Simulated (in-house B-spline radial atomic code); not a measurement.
Ionisation energies along the 77-electron series, configuration 1s2 2s2 2p6 3s2 3p6 3d10 4s2 4p6 4d10 4f14 5s2 5p6 5d3/2(4) 5d5/2(5), as differences of self-consistent energies. Dirac energy differences include first-order Breit, QED and recoil terms. NIST's values go from ground level to ground level; the uncertainty of those that are theory runs from under 0.1 % in few-electron ions to several per cent in heavy many-electron ones. Computed with a B-spline radial code for spherical atoms: Dirac-Hartree-Fock, jj configuration that fills j = l - 1/2 first, finite nuclei.

A number in brackets counts the electrons of a j subshell.

| ion | configuration after | ionisation energy (eV) | IE/(q+1)² (eV) | -ε less Coulomb ΔSCF (eV) | Breit and QED recoil part (eV) | tabulated value (eV) | tabulated kind | computed minus tabulated (eV) |
| --- | --- | --- | --- | --- | --- | --- | --- | --- |
| Fr10+ | [Xe] 4f14 5d3/2(4) 5d5/2(4) | 200.6 | 1.6579 | 1.0317 | -0.011933 | 200 | tabulated theory | 0.6 |
| Ra11+ | [Xe] 4f14 5d3/2(4) 5d5/2(4) | 227.8 | 1.5823 | 1.0208 | -0.021979 | 227 | tabulated theory | 0.8 |
| Ac12+ | [Xe] 4f14 5d3/2(4) 5d5/2(4) | 256.3 | 1.5168 | 1.0119 | -0.033243 | 255 | tabulated theory | 1.3 |
| Th13+ | [Xe] 4f14 5d3/2(4) 5d5/2(4) | 286.1 | 1.4594 | 1.0047 | -0.045754 | 285 | tabulated theory | 1.1 |
| Pa14+ | [Xe] 4f14 5d3/2(4) 5d5/2(4) | 317.0 | 1.4088 | 0.99878 | -0.05951 | 316 | tabulated theory | 1.0 |
| U15+ | [Xe] 4f14 5d3/2(4) 5d5/2(4) | 349.1 | 1.3638 | 0.99397 | -0.074564 | 348 | tabulated theory | 1.1 |
| Np16+ | [Xe] 4f14 5d3/2(4) 5d5/2(4) | 382.5 | 1.3234 | 0.99006 | -0.090899 | 382 | tabulated theory | 0.5 |
| Pu17+ | [Xe] 4f14 5d3/2(4) 5d5/2(4) | 417.0 | 1.287 | 0.98691 | -0.10859 | 416 | tabulated theory | 1.0 |
| Am18+ | [Xe] 4f14 5d3/2(4) 5d5/2(4) | 452.7 | 1.254 | 0.9844 | -0.12763 | 451 | tabulated theory | 1.7 |
| Cm19+ | [Xe] 4f14 5d3/2(4) 5d5/2(4) | 489.6 | 1.2239 | 0.98243 | -0.14803 | 489 | tabulated theory | 0.6 |
| Bk20+ | [Xe] 4f14 5d3/2(4) 5d5/2(4) | 527.6 | 1.1964 | 0.98092 | -0.16987 | 526 | tabulated theory | 1.6 |
| Cf21+ | [Xe] 4f14 5d3/2(4) 5d5/2(4) | 566.8 | 1.1711 | 0.97981 | -0.19316 | 566 | tabulated theory | 0.8 |
| Es22+ | [Xe] 4f14 5d3/2(4) 5d5/2(4) | 607.2 | 1.1478 | 0.97903 | -0.21792 | 606 | tabulated theory | 1.2 |
| Fm23+ | [Xe] 4f14 5d3/2(4) 5d5/2(4) | 648.7 | 1.1262 | 0.97855 | -0.2442 | 647 | tabulated theory | 1.7 |
| Md24+ | [Xe] 4f14 5d3/2(4) 5d5/2(4) | 691.4 | 1.1062 | 0.97831 | -0.27201 | 690 | tabulated theory | 1.4 |
| No25+ | [Xe] 4f14 5d3/2(4) 5d5/2(4) | 735.2 | 1.0875 | 0.9783 | -0.3014 | 734 | tabulated theory | 1.2 |
| Lr26+ | [Xe] 4f14 5d3/2(4) 5d5/2(4) | 780.1 | 1.0701 | 0.97847 | -0.3324 | 779 | tabulated theory | 1.1 |
| Rf27+ | [Xe] 4f14 5d3/2(4) 5d5/2(4) | 826.2 | 1.0539 | 0.9788 | -0.36503 | 825 | tabulated theory | 1.2 |
| Db28+ | [Xe] 4f14 5d3/2(4) 5d5/2(4) | 873.5 | 1.0386 | 0.97927 | -0.39934 | 872 | tabulated theory | 1.5 |
| Sg29+ | [Xe] 4f14 5d3/2(4) 5d5/2(4) | 921.8 | 1.0242 | 0.97986 | -0.43536 | 921 | tabulated theory | 0.8 |
| Bh30+ | [Xe] 4f14 5d3/2(4) 5d5/2(4) | 971.3 | 1.0107 | 0.98055 | -0.47313 | 969 | tabulated theory | 2.3 |

Timing: 42 timed runs behind this needed 0.74 to 3.1 s of wall time each (median 1.2 s), on one thread (processor not recorded).
